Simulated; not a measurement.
All-electron atom: neutral moscovium in [Rn] 5f14 6d8 7s2 7p5 (a chosen configuration; the ground configuration is not known). All-electron calculation, Dirac Kohn-Sham, PBE, spin-unpolarised, spherical densities, finite nucleus; open shells fill j = l - 1/2 first; Fermi nuclear charge, rms radius 6.1 fm (estimated from 0.836 A^(1/3) + 0.57 fm). Program: a radial shooting solver on a logarithmic mesh with Libxc functionals.

Normalised radial functions P(r) = r R(r) (large component), r in bohr:

| r | 5f7/2 | 7p1/2 | 7p3/2 |
|---|---|---|---|
| 0.0006014 | 0.0000 | 0.0146 | 0.0005 |
| 0.0008282 | 0.0000 | 0.0183 | 0.0008 |
| 0.001141 | 0.0000 | 0.0229 | 0.0014 |
| 0.001583 | 0.0000 | 0.0289 | 0.0025 |
| 0.00218 | 0.0000 | 0.0363 | 0.0044 |
| 0.003003 | 0.0000 | 0.0456 | 0.0074 |
| 0.004135 | 0.0000 | 0.0573 | 0.0124 |
| 0.005695 | 0.0001 | 0.0712 | 0.0201 |
| 0.007842 | 0.0002 | 0.0863 | 0.0315 |
| 0.0108 | 0.0008 | 0.0991 | 0.0465 |
| 0.01487 | 0.0025 | 0.1030 | 0.0632 |
| 0.02065 | 0.0077 | 0.0861 | 0.0756 |
| 0.02843 | 0.0219 | 0.0373 | 0.0708 |
| 0.03916 | 0.0584 | -0.0430 | 0.0352 |
| 0.05392 | 0.1414 | -0.1217 | -0.0320 |
| 0.07426 | 0.3017 | -0.1273 | -0.0947 |
| 0.1023 | 0.5424 | -0.0053 | -0.0815 |
| 0.1408 | 0.7668 | 0.1608 | 0.0362 |
| 0.1939 | 0.7359 | 0.1445 | 0.1380 |
| 0.2692 | 0.1999 | -0.1232 | 0.0397 |
| 0.3708 | -0.6764 | -0.2534 | -0.1647 |
| 0.5106 | -1.3141 | 0.0506 | -0.1299 |
| 0.7031 | -1.2706 | 0.3817 | 0.1673 |
| 0.9683 | -0.7674 | 0.1794 | 0.2926 |
| 1.333 | -0.2960 | -0.3929 | 0.0087 |
| 1.836 | -0.0694 | -0.7496 | -0.4168 |
| 2.529 | -0.0089 | -0.6688 | -0.6272 |
| 3.511 | -0.0005 | -0.3675 | -0.5428 |
| 4.835 | 0.0000 | -0.1307 | -0.3205 |
| 6.658 | 0.0000 | -0.0279 | -0.1302 |
| 9.169 | 0.0000 | -0.0031 | -0.0331 |

5f7/2: eigenvalue -114.31 eV, 1 radial node at r = 0.291 bohr, <r> = 0.664 bohr, 90 % of the charge inside 0.994 bohr. 7p1/2: eigenvalue -11.148 eV, 5 radial nodes at r = 0.0334, 0.103, 0.236, 0.492, 1.08 bohr, <r> = 2.34 bohr, 90 % of the charge inside 3.42 bohr. 7p3/2: eigenvalue -4.553 eV, 5 radial nodes at r = 0.0469, 0.130, 0.286, 0.594, 1.34 bohr, <r> = 3.25 bohr, 90 % of the charge inside 4.88 bohr.

Cost: the calculation behind this took 0.25 s (wall time) on one thread of Intel Xeon Platinum 8488C. The host was shared, so the time is rough.
